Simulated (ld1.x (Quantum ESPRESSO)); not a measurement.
# Cutoff test, plutonium (Pu), TM semilocal

- Element: Pu
- Generator: ld1.x (Quantum ESPRESSO) 7.5
- Type: norm-conserving Troullier–Martins (semilocal form)
- Functional: PBE
- Relativity: scalar-relativistic
- Frozen core: [Xe] 4f14 5d10
- Valence charge: 16
- Reference configuration: 5f6 6s2 6p6 6d0 7s2 7p0
- Partial waves: 6s (bound): rc 1.40 bohr; 6p (bound): rc 1.85 bohr; 6d (bound, empty): rc 2.55 bohr; 5f (bound): rc 1.80 bohr
- Local potential: the f channel
- Core correction: Bessel-smoothed model core inside 0.90 bohr

Occupied shells without a wave of their own: 7s. They enter only through the test configuration that unscreens the potential, and ld1.x also counts them in the model core charge.

The pseudo-atom Hamiltonian at the reference potential is diagonalised in spherical Bessel functions j_l(qr) that vanish at 20 bohr, with q² up to the cutoff. All-electron valence levels (Ry): 6s -3.6025, 7s -0.2831, 6p -1.6449, 7p -0.0707, 6d -0.0967, 5f -0.1449.

Task: How do the lowest levels (Ry) of each channel move with the cutoff, and are there ghosts?

Result:

```
cutoff (Ry)     s #1     s #2     p #1     p #2     d #1     f #1    f #2  Σ f·Δε (mRy)
          8  -2.9044  -0.2082  -1.5458  -0.0652  -0.0928   0.0822  0.1945        3511.9
         18  -3.5185  -0.2750  -1.6099  -0.0684  -0.0966   0.0822  0.1938        1765.6
         35  -3.5615  -0.2827  -1.6415  -0.0705  -0.0967   0.0820  0.1905        1473.6
         60  -3.6002  -0.2868  -1.6448  -0.0707  -0.0967  -0.0603  0.0827         513.8
        100  -3.6021  -0.2870  -1.6449  -0.0707  -0.0967  -0.1447  0.0826           2.5
        160  -3.6025  -0.2871  -1.6450  -0.0707  -0.0967  -0.1449  0.0826           0.2
        400  -3.6025  -0.2871  -1.6450  -0.0707  -0.0967  -0.1449  0.0826           0.0
```

Result: no extra level below or beside the all-electron valence levels (s, p, d, f tested); the semilocal form is local in each channel, so this says nothing of the separable form that plane-wave codes build from it; 10 mRy is reached at 100 Ry and 1 mRy at 120 Ry.

ld1.x takes every shell without a wave as core, so the model core holds the 7s electrons as well and exchange and correlation see them twice. This cancels in the reference configuration, but the file is broken for other ones, and its errors say nothing about a proper core correction. Its largest configuration-test error is -1202 meV.

The run behind this took 2.3 s on one thread (processor not recorded).
